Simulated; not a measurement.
All-electron atom: Ar in [Ar]. Calculated with a radial shooting solver on a logarithmic mesh with Libxc functionals: non-relativistic Kohn-Sham, BLYP, spin-unpolarised, spherical densities, point nucleus.

X-ray form factor f0, the Fourier transform of the density (f0(0) = 18):

sin(theta)/lambda (1/angstrom)  f0 (electrons)
0.05                                    17.529
0.1                                     16.281
0.15                                    14.632
0.2                                     12.946
0.25                                    11.451
0.3                                     10.233
0.4                                      8.566
0.5                                      7.564
0.6                                      6.850
0.8                                      5.608
1                                        4.434
1.25                                     3.234
1.5                                      2.418
2                                        1.610

Time and hardware: the run behind this took 0.13 s (wall time) on one thread (processor not recorded).
